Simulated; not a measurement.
Input:

Input:
```yaml
crystal:
  periodic: [false, false, false]
  atoms:
    - {symbol: Al, position_ang: [-0.00000000, -0.00000000, -0.11472573]}
    - {symbol: H, position_ang: [0.00000000, 0.00000000, 1.49143454]}
basis:
  gaussian:
    orbitals: def2-TZVP
hamiltonian:
  xc: {name: r2SCAN}
magnetization: {spin_polarized: true, initial_magnetization: 2}
relax: {f_tol: 0.003, max_steps: 100}
```

Problem. What final total energy does it print?

Solution. -242.88670 Eh (r2SCAN/def2-TZVP). This is the relaxed triplet of AlH that the input sets, an excited state; the molecule's ground state is a closed-shell singlet. The basis has 43 functions.
